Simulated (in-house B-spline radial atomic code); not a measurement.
**The polonium ion Po⁵²⁺: [Ar] 3d10 4s2 (4p1/2)2**

All numbers are computed (Dirac-Hartree-Fock, average of the jj configuration; Fermi nucleus of rms radius 5.5628 fm) with a B-spline radial code for spherical atoms, not measured.

Screening seen three ways: the hydrogenic charge with the same mean radius, Z_r = [3n² - l(l+1)]/(2<r>), the one with the same energy, Z_e = n√(-2ε), and Slater's rules. Values are occupation-weighted means over j. An effective charge above Z reflects the relativistic contraction of the inner shells.

```csv
shell,electrons,ε (eV),<r> (bohr),Z_r,Z_e,Slater
1s,2,-96609,0.01554,96.54,84.27,83.70
2s,2,-19905,0.06453,92.98,76.50,79.85
2p,6,-17577,0.05894,84.83,71.88,79.85
3s,2,-6912.8,0.165,81.84,67.62,72.75
3p,6,-6221.7,0.1659,75.36,64.15,72.75
3d,10,-5482.3,0.1509,69.59,60.22,62.85
4s,2,-3324.2,0.3294,72.85,62.52,57.65
4p,2,-3199.1,0.3248,70.82,61.34,57.65
```

The least bound orbital is 4p1/2 at -3199 eV, while the most diffuse is 4s1/2 (<r> = 0.3294 bohr against 0.3248 bohr): energy order and size order differ.

For the 1s electron the small component carries 10.3 % of the norm, the zero-frequency Breit interaction raises the level by 372.3 eV, self-energy by 244.5 eV, and vacuum polarisation lowers it by 53.78 eV.

Run time: the calculation behind this took 0.3 s on one thread (processor not recorded).
